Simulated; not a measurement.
Values are calculated unless marked as measured or tabulated.
Correlation energies from several functionals, in hartree. Species: Re [Xe] 4f14 5d5 6s2; Se+ [Ar] 3d10 4s2 4p3; Ar [Ar]; Fr51+ [Kr]; Cd2+ [Kr] 4d10. Code: a radial shooting solver on a logarithmic mesh with Libxc functionals. Model: non-relativistic Kohn-Sham, exchange-only LDA, spin-polarised, spherical densities, point nucleus. Every spin shell is full or empty, so the densities are truly spherical. Functionals are evaluated on that one density, not self-consistently.

functional       Re      Se+        Ar    Fr51+     Cd2+
PW92        -7.6626  -2.9831   -1.4215  -4.5852  -4.4698
Wigner      -3.9430  -1.6811  -0.92919  -2.0023  -2.4773
PBEsol      -5.0159  -1.8140  -0.81494  -2.4539  -2.8132
LYP         -3.9885  -1.5816  -0.75078  -2.0408  -2.3663
PW91        -4.8015  -1.7212  -0.76605  -2.4244  -2.6886
OP (B88)    -3.8955  -1.5207  -0.72428  -2.0288  -2.3081
revTPSS     -4.5078  -1.6106  -0.72348  -2.1475  -2.5178
r2SCAN      -4.5528  -1.6051  -0.69789  -2.1651  -2.4879

Run times: 5 timed runs behind this took 0.11 to 0.26 s of wall time each (median 0.16 s), on one thread (processor not recorded).
